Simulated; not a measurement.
Charge is removed step by step from the 4d5/2 level of neutral cadmium, starting from [Kr] 4d(3/2: 4, 5/2: 6) 5s2. Level of theory: Dirac Kohn-Sham, PBE, spin-unpolarised, spherical densities, finite nucleus; Fermi nuclear charge, rms radius 4.6087 fm (a radial shooting solver on a logarithmic mesh with Libxc functionals). At the starting occupation the eigenvalue is -11.456 eV. Estimate the energy to remove one whole electron from this level, the eigenvalue at the end, and how far E(n) bends from a straight line.

Answer. Delta-SCF 17.677 eV; final eigenvalue -24.250 eV; the deviation from the straight line is -1.601 eV at 0.5 electron removed, the largest on the grid computed. Slater's transition state (half an electron removed) gives 17.589 eV. Integrating minus the eigenvalue over the occupation (Janak's theorem) gives 17.677 eV. The mean slope of the eigenvalue, de/dn, is 12.8 eV per electron.

Time and hardware: 11 timed runs behind this took 0.15 to 0.16 s of wall time each (median 0.15 s), on one thread (processor not recorded).
